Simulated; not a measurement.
Coupled-cluster diagnostics for (Cl2In-mu-OiPr)2 (C6H14Cl4In2O2).

Geometry of the singlet (PBE-D4/def2-SVP):

```xyz
28

In    0.291   -1.205    1.383
Cl   -0.531   -3.360    0.889
Cl    1.217   -0.739    3.501
O    -1.001    0.363    0.686
C    -1.991    1.059    1.480
C    -3.023    1.665    0.536
C    -2.592    0.075    2.478
In    0.189    1.293   -0.844
Cl    0.919    3.402   -0.087
Cl   -0.622    0.997   -3.041
O     1.451   -0.325   -0.200
C     2.423   -0.976   -1.057
C     1.753   -2.013   -1.952
C     3.162    0.104   -1.838
H    -1.479    1.877    2.039
H    -3.788    2.232    1.102
H    -2.547    2.377   -0.172
H    -3.528    0.873   -0.053
H    -3.373    0.565    3.093
H    -1.816   -0.299    3.180
H    -3.053   -0.786    1.951
H     3.144   -1.479   -0.372
H     2.507   -2.537   -2.574
H     1.217   -2.775   -1.350
H     1.023   -1.525   -2.630
H     3.597    0.862   -1.157
H     3.982   -0.334   -2.441
H     2.470    0.608   -2.551
```

In the def2 sets In takes a core potential; there is no spin–orbit coupling. Correlated methods freeze 36 core orbitals; core or outer-core shells of In are correlated, in sets that lack core-valence functions.

Task: Estimate the CCSD(T) correlation energy, the shares of MP2 and (T), T1 and the reference's ⟨S²⟩ for: charge 0, singlet, own geometry in def2-SVP; and the rough time on 2 threads of AMD EPYC 7R13 on a shared host and a share (18 GiB) of an NVIDIA H100 80GB HBM3.

Result: 
```tsv
state	basis	correlation (eV)	MP2 share (%)	(T) share (%)	T1	⟨S²⟩ (pure)	wall time
charge 0, singlet, own geometry	def2-SVP	-57.996	90.9	2.8	0.011	0.00 (0.00)	31 s
```
Customary marks for T1 are 0.02 (closed shells), 0.045 (open shells) and about 0.05 (3d metals). T1 stays under 0.02 throughout.
